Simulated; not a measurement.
A set of 12 reactions (substitution), with CCSD(T)/CBS values in kJ/mol:

```json
{"reaction": "`C/C=C(\\O)[SiH3]` + H–F → `C/C=C(\\F)[SiH3]` + H₂O", "ΔE": "5.9"}
{"reaction": "`COC(=O)OC` + `CCO` → `CCOC(=O)OC` + CH₃OH", "ΔE": "-0.6"}
{"reaction": "`BCC(C)N` + `C[NH][AlH][NH2]` → `C[N](C)[AlH][NH2]` + `BCCN`", "ΔE": "43.0"}
{"reaction": "`CC(C)C(C)Cl` + H₂S → `CC(C)C(C)S` + HCl", "ΔE": "-0.9"}
{"reaction": "`CC(C)(C)N` + `[NH2][In]([F])[F]` → `CC(C)(C)[NH][In]([F])[F]` + NH₃", "ΔE": "-11.7"}
{"reaction": "`C=C(N)Cl` + CH₃OH → `C=C(Cl)OC` + NH₃", "ΔE": "5.7"}
{"reaction": "`C=C[CH2][Ge]([F])([O]C)[O]C` + `CCNCC` → `C=CCN(CC)CC` + `C[O][GeH]([F])[O]C`", "ΔE": "63.7"}
{"reaction": "`[CH3][GeH2][C]#N` + `CB(O)Br` → `COB(C)Br` + `N#[C][GeH3]`", "ΔE": "91.1"}
{"reaction": "`FC[SiH2][AlH][Cl]` + `[SiH3]S` → `FCS[SiH3]` + `[SiH3][AlH][Cl]`", "ΔE": "47.0"}
{"reaction": "`O[SiH2]C(F)[TeH]` + NH₃ → `NC(F)[SiH2]O` + H₂Te", "ΔE": "16.6"}
{"reaction": "`C/N=C\\CN` + HCl → `C/N=C\\CCl` + NH₃", "ΔE": "-11.2"}
{"reaction": "`BC(=C)C` + CH₃SH → `BC(=C)SC` + CH₄", "ΔE": "-12.5"}
```

Program: an electronic-structure code. Geometries: PBE0-D4/def2-TZVP. ΔE: electronic, gas phase. CBS: MP2 limit from def2 TZ/QZ plus the TZ coupled-cluster correction, frozen cores. This one scheme is used for every species. Double bonds are as drawn, so ΔE can hold a change between cis and trans. DFT in def2-TZVPP. B3LYP here is the variant with VWN-RPA as its local correlation; programs differ in this. def2 core potentials past Kr. For Br, Ge, In, Te outer-core shells are correlated without core-valence functions, which leaves a few kJ/mol of doubt a bond. Scalar relativity is left out up to krypton. Each species was taken in one conformer, which may not be the lowest. Close contacts that the SMILES don't draw, and that count in the energies: Al···F 2.02 Å in `FC[SiH2][AlH][Cl]`.

Problem. Give the mean, mean absolute and largest difference (level minus CCSD(T)/CBS, kJ/mol) for: PBE-D4, r2SCAN-D4, PBE0-D4, B3LYP-D4, B2PLYP, r2SCAN, PBE0, SCS-MP2/def2-TZVPP, CCSD/def2-TZVPP, CCSD(T)/def2-TZVPP, MP2/def2-QZVPP, HF/CBS(def2), MP2/CBS(def2), CCSD/CBS(def2). (An estimate is asked.)

Solution. Computed: 
```json
{"level": "PBE-D4", "mean": "-2.9", "mean absolute": "3.9", "largest": "-9.2"}
{"level": "r2SCAN-D4", "mean": "-1.7", "mean absolute": "3.2", "largest": "-10.5"}
{"level": "PBE0-D4", "mean": "-1.4", "mean absolute": "3.4", "largest": "-11.1"}
{"level": "B3LYP-D4", "mean": "-2.9", "mean absolute": "4.1", "largest": "-10.9"}
{"level": "B2PLYP", "mean": "-1.1", "mean absolute": "4.2", "largest": "-13.3"}
{"level": "r2SCAN", "mean": "-1.3", "mean absolute": "3.6", "largest": "-11.4"}
{"level": "PBE0", "mean": "-0.5", "mean absolute": "5.1", "largest": "-15.4"}
{"level": "SCS-MP2/def2-TZVPP", "mean": "-0.6", "mean absolute": "1.9", "largest": "-6.6"}
{"level": "CCSD/def2-TZVPP", "mean": "0.0", "mean absolute": "3.5", "largest": "-13.7"}
{"level": "CCSD(T)/def2-TZVPP", "mean": "-0.8", "mean absolute": "2.1", "largest": "-9.0"}
{"level": "MP2/def2-QZVPP", "mean": "0.5", "mean absolute": "2.7", "largest": "6.4"}
{"level": "HF/CBS(def2)", "mean": "-0.3", "mean absolute": "11.8", "largest": "-31.5"}
{"level": "MP2/CBS(def2)", "mean": "0.8", "mean absolute": "3.4", "largest": "7.7"}
{"level": "CCSD/CBS(def2)", "mean": "0.7", "mean absolute": "2.1", "largest": "5.5"}
```

The largest T1 diagnostic in the set is 0.016, for `[NH2][In]([F])[F]` (customary mark 0.02).

CCSD(T)/CBS is a level of theory with its own doubt, and the functionals carry their triple-zeta basis error, so these figures describe this set and don't rank the functionals.

Wall times of runs on species here (2 to 23 atoms): PBE-D4/def2-TZVPP single point (43 runs), 0.2 to 11 s each on 2 to 5 threads, plus one NVIDIA H100 GPU for 7 of the runs; r2SCAN-D4/def2-TZVPP single point (43 runs), 0.45 to 9.1 s each on 2 to 5 threads, plus one NVIDIA H100 GPU for 7 of the runs; B3LYP-D4/def2-TZVPP single point (43 runs), 0.25 to 12 s each on 2 to 5 threads, plus one NVIDIA H100 GPU for 7 of the runs; MP2/def2-QZVPP single point (34 runs), 4.7 to 58 s each on 2 to 5 threads, plus one NVIDIA H100 GPU for 7 of the runs; PBE0-D4/def2-TZVP relaxation (43 runs), 0.6 s to 1.8 min each on 2 to 5 threads, plus one NVIDIA H100 GPU for 7 of the runs; PBE0-D4/def2-TZVP vibrational analysis (27 runs), 0.8 s to 5.1 min each on 2 to 4 threads. They ran on various AMD EPYC, Arm Neoverse and Intel Xeon processors (where recorded). Some hosts and some GPUs were shared, and the program was a development build.
